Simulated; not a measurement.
The numbers below are computed, except where a source is named.
Neutral dubnium inside a hard spherical wall (all orbitals vanish at R), configuration held at [Rn] 5f14 6d3 7s2 and not refilled when levels cross. Level of theory: scalar-relativistic Kohn-Sham, PBE, spin-polarised, spherical densities, finite nucleus; open shells are filled with parallel spins first (spin-orbit coupling, left out, can overturn this in heavy ions); Fermi nuclear charge, rms radius 5.96 fm (estimated from 0.836 A^(1/3) + 0.57 fm) (a radial shooting solver on a logarithmic mesh with Libxc functionals). Eigenvalues in eV for spin up, with the zero of energy where the potential of the charges vanishes at infinity; a dash marks a level that is unbound or too diffuse for the functional's potential to be trusted. A positive occupied level is held by the wall or, in an anion where self-interaction has pushed it up, behind a barrier. The pressure on the wall is -dE/dV.

R (bohr) = free: E (hartree) -39448.2666; kinetic (hartree) 49650.093; e(6p) -37.171; e(5f) -23.369; e(7s) -6.866; e(6d) -3.458; e(7p, empty) -1.412; e(7d, empty) -; pressure (GPa) 0
R (bohr) = 20: E (hartree) -39448.2666; kinetic (hartree) 49650.093; e(6p) -37.171; e(5f) -23.369; e(7s) -6.866; e(6d) -3.458; e(7p, empty) -1.412; e(7d, empty) -; pressure (GPa) < 0.0001
R (bohr) = 12: E (hartree) -39448.2665; kinetic (hartree) 49650.094; e(6p) -37.163; e(5f) -23.361; e(7s) -6.860; e(6d) -3.451; e(7p, empty) -1.366; e(7d, empty) 1.855; pressure (GPa) 0.00108
R (bohr) = 10: E (hartree) -39448.2660; kinetic (hartree) 49650.099; e(6p) -37.120; e(5f) -23.316; e(7s) -6.829; e(6d) -3.414; e(7p, empty) -1.234; e(7d, empty) 2.866; pressure (GPa) 0.0153
R (bohr) = 7: E (hartree) -39448.2483; kinetic (hartree) 49650.233; e(6p) -36.442; e(5f) -22.613; e(7s) -6.305; e(6d) -2.824; e(7p, empty) 0.056; e(7d, empty) 7.544; pressure (GPa) 1.02
R (bohr) = 6: E (hartree) -39448.2071; kinetic (hartree) 49650.486; e(6p) -35.498; e(5f) -21.622; e(7s) -5.471; e(6d) -1.975; e(7p, empty) 1.741; e(7d, empty) 11.789; pressure (GPa) 4.58
R (bohr) = 5: E (hartree) -39448.0681; kinetic (hartree) 49651.206; e(6p) -33.488; e(5f) -19.464; e(7s) -3.292; e(6d) -0.020; e(7p, empty) 5.780; e(7d, empty) 20.188; pressure (GPa) 22.8
R (bohr) = 3.5: E (hartree) -39446.8369; kinetic (hartree) 49656.576; e(6p) -25.586; e(5f) -10.545; e(7s) 10.557; e(6d) 9.647; e(7p, empty) 28.822; e(7d, empty) 57.530; pressure (GPa) 401
R (bohr) = 2: E (hartree) -39425.3014; kinetic (hartree) 49742.647; e(6p) 30.478; e(5f) 44.059; e(7s) 155.89; e(6d) 89.310; e(7p, empty) 220.18; e(7d, empty) 295.42; pressure (GPa) 32000

Run times: 9 timed runs behind this needed 0.28 to 0.33 s of wall time each (median 0.29 s), on one thread (processor not recorded).
